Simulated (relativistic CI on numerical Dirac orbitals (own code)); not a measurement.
# Electric-dipole lines of Fm XCVI

Method of calculation: Dirac-Coulomb-Breit CI, KLI orbitals optimised for each configuration, a model potential for QED, unscaled Slater integrals (own radial code, finite nucleus).

Configuration list (outside the closed core 1s2): 2s2 2p, 2s 2p2, 2p3, 2s2 3s, 2s2 3p, 2s2 3d, 2p2 3s, 2p2 3p, 2p2 3d, 2s 2p 3s, 2s 2p 3p, 2s 2p 3d, 2s2 4s, 2s2 4p, 2s2 4d, 2s2 4f. Levels of other configurations are missing.

```
λ vac (Å)               Lower                   Upper   A (s⁻¹)  log gf  S velocity/length
   0.5059   2s 2p2 2D_3/2 [6]   2s 2p 3d 2F°_5/2 [79]  5.41e+15    0.10               1.00
   0.5060  2s2 2p 2P°_1/2 [1]      2s2 3d 2D_3/2 [27]  5.95e+15   -0.04               1.00
   0.5064   2s 2p2 2D_5/2 [5]   2s 2p 3d 2F°_7/2 [69]  5.96e+15    0.26               1.00
   0.5067    2p3 2D°_5/2 [13]     2p2 3d 2F_7/2 [121]  5.84e+15    0.25               1.00
   0.5084   2s 2p2 4P_1/2 [2]   2s 2p 3d 2P°_3/2 [34]  6.96e+15    0.03               0.99
   0.5091     2p3 2P°_3/2 [8]      2p2 3d 2D_5/2 [96]  7.59e+15    0.25               0.99
   0.6625   2s 2p2 4P_5/2 [9]   2s 2p 3d 4D°_7/2 [88]  7.39e+15    0.59               1.00
   0.6626  2s2 2p 2P°_3/2 [3]      2s2 3d 2D_5/2 [36]  5.53e+15    0.34               1.00
   0.6636   2s 2p2 4P_3/2 [4]   2s 2p 3d 4P°_5/2 [37]  4.92e+15    0.29               1.00
   0.6636  2s 2p2 2P_3/2 [11]  2s 2p 3d 2D°_5/2 [101]  7.89e+15    0.49               1.00
   0.6638   2s 2p2 2D_5/2 [5]   2s 2p 3d 2F°_7/2 [39]  5.52e+15    0.46               1.00
   0.6648    2p3 2P°_3/2 [15]     2p2 3d 2P_3/2 [131]  7.94e+15    0.32               0.99
   0.6648    2p3 2P°_3/2 [15]     2p2 3d 2D_5/2 [130]  7.06e+15    0.45               1.00
   0.6651    2p3 4S°_3/2 [12]     2p2 3d 2D_5/2 [107]  6.53e+15    0.41               1.00
   0.6655    2p3 2D°_5/2 [13]     2p2 3d 2F_7/2 [108]  8.80e+15    0.67               1.00
   0.6676     2p3 2P°_3/2 [8]      2p2 3d 2D_5/2 [43]  5.47e+15    0.34               1.00
   0.6676   2s 2p2 2D_3/2 [6]   2s 2p 3d 2F°_5/2 [40]  4.31e+15    0.24               1.00
   1.8375  2s2 2p 2P°_3/2 [3]      2s 2p2 2P_3/2 [11]  4.72e+14   -0.02               1.02
   1.8457  2s2 2p 2P°_1/2 [1]       2s 2p2 2D_3/2 [6]  3.07e+14   -0.20               1.03
   1.9761  2s2 3d 2D_5/2 [36]     2s2 4f 2F°_7/2 [77]  1.09e+15    0.71               0.99
```

Terms are leading LS components. Brackets give the number of a level in order of energy, since labels repeat. The list gives strong lines, with weight on those to low levels. Levels whose partners in the same complex of configurations lie outside the list can be far off, and so can their lines. Rates are taken at the computed energies, electric ones in the length gauge. A velocity-to-length ratio far from 1 marks an uncertain rate.

At this charge energies of transitions that change n are usually good to better than 1 %, and those within a shell (Δn = 0) to a few per cent.

LS names give the leading component of a level, which can be under half, so a name can repeat, a term be missing and a line seem to break the LS rules.

Run time: the calculation behind this took 1.2 s on one thread (processor not recorded).
